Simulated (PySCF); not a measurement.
[PySCF 2.14.0 with density-fitted response routines: GFN2-xTB structure; NMR shieldings at PBE0/pcSseg-1/GIAO; one conformer; non-relativistic; no solvent model; equivalent nuclei averaged]

δ = σ(ref) − σ, references computed at the same level: TMS for ¹H (σ = 31.72 ppm), ¹³C (σ = 186.93 ppm). Shifts are as computed. Against solution values, carbons near 30 ppm lie about +3 ppm off and those near 130 ppm about +5 ppm; carbons on Cl a further +6 ppm. Of 1211 compounds with measured shifts, 218 miss one by over three times the rms of a fit or turn the order of signals round; such compounds aren't used in these exercises. Carbons bonded to Cl come out too deshielded. OH and NH positions are gas-phase values without hydrogen bonding to other molecules.

**Question.** Order these molecules by the shift of their most shielded carbon-bound hydrogen, lowest δ first.
A. c1n[nH]cp1
B. C=CC1=C[P@](C)(=O)C=C1
C. C#C[C@@H]1C=C[C@@H](Cl)[SiH2]C1
D. COc1cpccc1C

**Answer.** C (1.10 ppm, hydrogen on an sp3 CH2 bonded to Si), B (1.51 ppm, hydrogen on a methyl carbon bonded to P), D (2.46 ppm, hydrogen on a methyl carbon on an aromatic ring), A (8.81 ppm, hydrogen on an aromatic CH next to a ring nitrogen).

**Question.** Order these molecules by the shift of their most deshielded carbon, lowest δ first.
A. c1n[nH]cp1
B. C#C[C@@H]1C=C[C@@H](Cl)[SiH2]C1
C. CO[C@@H]1[C@@H]2C[C@@H](F)C[C@@]1(F)C2

**Answer.** C (96.7 ppm, fully substituted sp3 carbon bonded to F), B (154.0 ppm, alkene CH), A (166.6 ppm, aromatic CH next to a ring nitrogen).

**Question.** How many ¹³C and ¹H signals does each give (equivalence by symmetry and fast rotation, but not about amide C–N or C=N bonds)? `CO[C@@H]1[C@@H]2C[C@@H](F)C[C@@]1(F)C2`, `C=CC1=C[P@](C)(=O)C=C1`, `COc1cpccc1C`, `c1n[nH]cp1`, `C#C[C@@H]1C=C[C@@H](Cl)[SiH2]C1`

**Answer.** CO[C@@H]1[C@@H]2C[C@@H](F)C[C@@]1(F)C2: 8 C, 10 H; C=CC1=C[P@](C)(=O)C=C1: 7 C, 7 H; COc1cpccc1C: 7 C, 5 H; c1n[nH]cp1: 2 C, 3 H; C#C[C@@H]1C=C[C@@H](Cl)[SiH2]C1: 7 C, 9 H.

Timing: 5 timed runs behind this (PBE0/pcSseg-1 NMR shielding; inputs of 8 to 23 atoms) took 5.7 s to 2.2 min of wall time each (median 39 s), on one thread of Arm Neoverse N1 or Arm Neoverse V1 (where recorded). Some hosts were shared, so the times are rough.
